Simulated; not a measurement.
Calculated with an electronic-structure code (gas phase, PBE0-D4/def2-TZVP geometries, no zero-point term in ΔE). CCSD(T)/CBS is the MP2 limit (def2-TZVPP, def2-QZVPP) plus CCSD(T) − MP2 in def2-TZVPP, frozen cores. This one scheme is used for every species. For Ge outer-core shells are correlated without core-valence functions, which leaves a few kJ/mol of doubt a bond. Scalar relativity is left out up to krypton. Each species was taken in one conformer, which may not be the lowest.

`O[SiH2][CH2][GeH3]` + NH₃ → `N[SiH2][CH2][GeH3]` + H₂O  (ligand exchange at the Si–O bond)

```csv
species,HF/CBS(def2) energy (Eh)
`O[SiH2][CH2][GeH3]`,-2481.86549
NH₃,-56.22485
`N[SiH2][CH2][GeH3]`,-2462.00336
H₂O,-76.06721
```

(1) Work out ΔE.

Largest T1 diagnostic among the species: 0.011.

Results:

(1) ΔE = (-2462.00336) + (-76.06721) − (-2481.86549) − (-56.22485) = 0.01977 Eh = +51.9 kJ/mol. CCSD(T)/CBS gives +42.1 kJ/mol.

The D4 term adds −3.4 kJ/mol with B3LYP and −1.9 kJ/mol with PBE0; it sums over pairs of atoms, weighted by their polarisabilities, and B3LYP, whose exchange is more repulsive, gets the larger term. In def2-TZVPP, CCSD(T) changes the Hartree–Fock value by −7.3 kJ/mol (the triples alone add −0.7 kJ/mol) and MP2 changes it by −8.2 kJ/mol.

B3LYP here is the variant with VWN-RPA as its local correlation; programs differ in this.

Wall times of runs on species here (3 to 13 atoms): PBE0-D4/def2-TZVPP single point (4 runs), 0.2 to 6.5 s each; CCSD(T)/def2-TZVPP single point (4 runs), 0.3 s to 6.7 min each. They ran on 2 to 4 threads of AMD EPYC 7R13 or Arm Neoverse V2 (where recorded). Some hosts were shared with other jobs. The program was a development build.
